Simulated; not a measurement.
Relaxations of different proposals for one formula. CH6GaN, drawn as C[NH][GaH2]. Multiplicity 1 throughout.

Each start was first relaxed at a cheaper level, as named. Atoms are numbered as in the pre-relaxed start A:

```xyz
9

C     -0.7298     0.3466    -0.4776
N     -0.4138    -0.4772     0.7403
Ga     1.2399     0.2397    -0.4320
H     -1.3073    -0.2212    -1.2022
H     -1.2498     1.2634    -0.2132
H     -0.7016    -0.0533     1.6099
H     -0.7551    -1.4260     0.6954
H      1.9140    -0.9898    -1.1292
H      2.0034     1.3179     0.4087
```
Charge 0, spin multiplicity 1.

Calculation: frozen-core MP2/def2-TZVP, restricted as run.

```json
[
 {"": "A", "start": "every atom displaced at random, sigma 0.30 A; pre-relaxed with PBE0/def2-TZVP", "first stationary point": "minimum", "final structure": "lost C–H; formed C–Ga, N–H (bonds: 1 C–Ga, 2 C–H, 1 C–N, 2 Ga–H, 1 Ga–N, 2 H–N)", "point group": "Cs", "ΔE (kcal/mol)": "34.5"},
 {"": "B", "start": "every atom displaced at random, sigma 0.10 A; pre-relaxed with PBE0/def2-TZVP", "first stationary point": "minimum", "final structure": "same bonds", "point group": "Cs", "ΔE (kcal/mol)": "18.4"},
 {"": "C", "start": "positions of N2 and Ga3 exchanged; pre-relaxed with PBE0/def2-TZVP", "first stationary point": "minimum", "final structure": "[CH3][GaH][NH2]", "point group": "Cs", "ΔE (kcal/mol)": "0.0"},
 {"": "D", "start": "positions of C1 and N2 exchanged; pre-relaxed with PBE0/def2-TZVP", "first stationary point": "minimum", "final structure": "lost C–H, C–H, C–H, N–Ga …; formed C–Ga, C–H, N–H, N–H … (bonds: 1 C–Ga, 1 C–H, 1 C–N, 2 Ga–H, 3 H–N)", "point group": "Cs", "ΔE (kcal/mol)": "78.5"}
]
```

ΔE is the electronic energy of the final structure above the lowest one found. Bonds are judged by distance (1.2 times the sum of covalent radii, 1.32 for bridging hydrogen, 1.5 where pieces are held stiffly; atoms across a flat four-ring of two O, N, S or halogen bridges, and doubly bridged s-block atoms, are not joined). An optimiser finds the nearest stationary point, so a lower structure may exist.
